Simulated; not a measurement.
Isoelectronic series with 75 electrons, all held in the configuration [Xe] 4f14 5d5 6s2, which need not be the ground one along the series. Calculated with a radial shooting solver on a logarithmic mesh with Libxc functionals: scalar-relativistic Kohn-Sham, PBE, spin-unpolarised, spherical densities, finite nucleus; Fermi nuclear charge, rms radius of each element as measured or else 0.836 A^(1/3) + 0.57 fm. Total energies (hartree) and orbital eigenvalues (eV):

ion    E (hartree)         5d         6s         4f
Re     -16689.4328    -5.3695    -5.9406   -42.3158
Bi8+   -21504.6045  -143.7476  -109.8694  -282.7287
Pa16+  -27105.7864  -371.8244  -284.0105  -655.7514
Es24+  -33573.1391  -677.7493  -523.6821  -1144.988
Bh32+  -41022.1854  -1058.974  -832.0461  -1745.747
Mc40+  -49620.3587  -1514.822  -1216.039  -2455.753

5d drops below 6s between Re and Bi8+.

Cost: 6 timed runs behind this needed 0.15 to 0.16 s of wall time each (median 0.15 s), on one thread (processor not recorded).
